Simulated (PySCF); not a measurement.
**Curvature of the energy in the electron number along the noble gases, charge +1**

Calculated with PySCF 2.14, in def2-SVP, non-relativistic, def2-SVP with the def2 core potential (28 electrons), ECP, def2-SVP with the def2 core potential (60 electrons), ECP: one orbital is emptied in steps, and each cell gives the departure of E from the straight line at half an electron, in eV (from a cubic fit). The exact functional gives zero.

| species | orbital | LDA | PBE | r2SCAN | PBE0 | BHandHLYP | LC-wPBE | wB97X | UHF |
| --- | --- | --- | --- | --- | --- | --- | --- | --- | --- |
| Ne⁺ | 2p beta | -2.59 | -2.49 | -2.22 | -1.70 | -0.95 | -1.11 | -1.05 | 0.65 |
| Ar⁺ | 3p beta | -1.59 | -1.53 | -1.40 | -1.08 | -0.67 | -0.34 | -0.44 | 0.25 |
| Kr⁺ | 4p beta | -1.38 | -1.33 | -1.21 | -0.94 | -0.60 | -0.22 | -0.33 | 0.21 |
| Xe⁺ | 5p beta | -1.16 | -1.12 | -1.02 | -0.79 | -0.51 | -0.10 | -0.25 | 0.19 |
| Rn⁺ | 6p beta | -1.10 | -1.06 | -0.95 | -0.75 | -0.49 | -0.07 | -0.23 | 0.17 |

Q: How does the mean departure depend on the functional?

A: LDA -1.56 eV; PBE -1.51 eV; r2SCAN -1.36 eV; PBE0 -1.05 eV; BHandHLYP -0.64 eV; LC-wPBE -0.37 eV; wB97X -0.46 eV; UHF 0.29 eV. Semilocal functionals are convex (delocalisation error), Hartree-Fock is concave or straight, and exact exchange removes curvature roughly in proportion to its share, so among the functionals the range-separated hybrids usually come closest to zero.

No spin-orbit coupling is included.

Run times: 40 timed runs behind this took 0.03 to 11 s of wall time each (median 1.7 s), on one thread of various Arm Neoverse and Intel Xeon processors. The hosts were shared with other jobs.
